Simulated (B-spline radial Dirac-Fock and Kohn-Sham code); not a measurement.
## Atomic astatine: differential elastic cross section for electrons at 100 keV

The computed values come from a B-spline atomic structure program: relativistic (Dirac) partial waves in the static field of the Dirac-Fock atom with Furness-McCarthy exchange, without polarisation or absorption potentials.

```tsv
θ (°)	dσ/dΩ (a₀²/sr)	Sherman function
0	773	0.000
1	188	0.000
2	40.4	0.000
3	13.5	0.000
5	2.93	0.000
7	1.00	0.000
10	0.312	0.001
15	0.0782	0.003
20	0.0283	0.009
25	0.0130	0.018
30	0.00694	0.027
40	0.00263	0.035
50	0.00131	0.016
60	0.000770	-0.035
70	0.000507	-0.110
80	0.000359	-0.198
90	0.000269	-0.286
100	0.000211	-0.363
110	0.000172	-0.419
120	0.000145	-0.445
130	0.000126	-0.439
140	0.000113	-0.399
150	0.000105	-0.329
160	9.88e-05	-0.234
170	9.56e-05	-0.121
180	9.45e-05	0.000
```

Problem. What integrated cross sections go with this distribution?

Solution. The total elastic cross section is 0.909 a₀², the first transport cross section 0.00588 a₀² and the second, weighted with (3/2) sin²θ, 0.0128 a₀². The mean deflection is ⟨1 − cos θ⟩ = 0.00647, and 0.11 % of the collisions scatter beyond 90°.
